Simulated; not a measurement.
`C[SiH2]C1C=N1` → `CC1C=N1` + `[SiH2]` at 400 K and 1 bar (silylene formation by 1,1-elimination).

Computed with an electronic-structure code on PBE0-D4/def2-TZVP structures; ΔE is electronic, products minus reactants. CCSD(T)/CBS adds triple-zeta CCSD(T) − MP2 to the extrapolated MP2 energy (def2 sets, frozen cores). This one scheme is used for every species. One conformer a species, not always the lowest.

```csv
species,CCSD(T)/CBS energy (Eh),H − E (kJ/mol),S (J/(mol·K))
`C[SiH2]C1C=N1`,-462.07352,267.2,379.0
`CC1C=N1`,-171.78490,214.5,302.0
`[SiH2]`,-290.19011,44.2,218.1
```

H − E and S are ideal-gas, rigid-rotor, harmonic terms from PBE0-D4/def2-TZVP, for one conformer and one mirror image of each species. 1 Eh = 2625.50 kJ/mol, R = 8.31446 J/(mol·K).

Question: By hand: ΔE, ΔH, ΔS and ΔG.

Answer: ΔE = (-171.78490) + (-290.19011) − (-462.07352) = 0.09851 Eh = 258.6 kJ/mol. Δ(H − E) = 214.5 + 44.2 − 267.2 = -8.5, so ΔH = 250.1 kJ/mol. ΔS = 302.0 + 218.1 − 379.0 = 141.1 J/(mol·K). ΔG = 250.1 − 400 × (141.1)/1000 = 193.7 kJ/mol.

Question: By hand: the equilibrium constant, and the temperature at which ΔG would vanish if ΔH and ΔS stayed fixed.

Answer: log₁₀ K = −ΔG/(RT ln 10) = -25.3. ΔG = 0 at ΔH/ΔS = 1773 K.

The number of gas molecules changes by +1, which sets the sign of ΔS. A doubt of 5 kJ/mol in ΔE shifts log₁₀ K by 0.7 here. Other conformers and mirror images would add mixing entropy, several J/(mol·K) or more a flexible species. Modes under 60 cm⁻¹, often nearly free rotors, make the harmonic entropy too high. These are equilibria of isolated gas molecules and say nothing of rates. Largest T1 diagnostic: 0.014 (customary marks: 0.02 for closed shells, 0.045 for open ones).

Wall times of runs on species here (3 to 12 atoms): PBE0-D4/def2-TZVP relaxation (3 runs), 1.3 to 37 s each; PBE0-D4/def2-TZVP vibrational analysis (3 runs), 0.9 s to 2.6 min each. They ran on 2 to 4 threads of Arm Neoverse V1 (where recorded). Some hosts were shared, so the times are rough. The program was a development build.
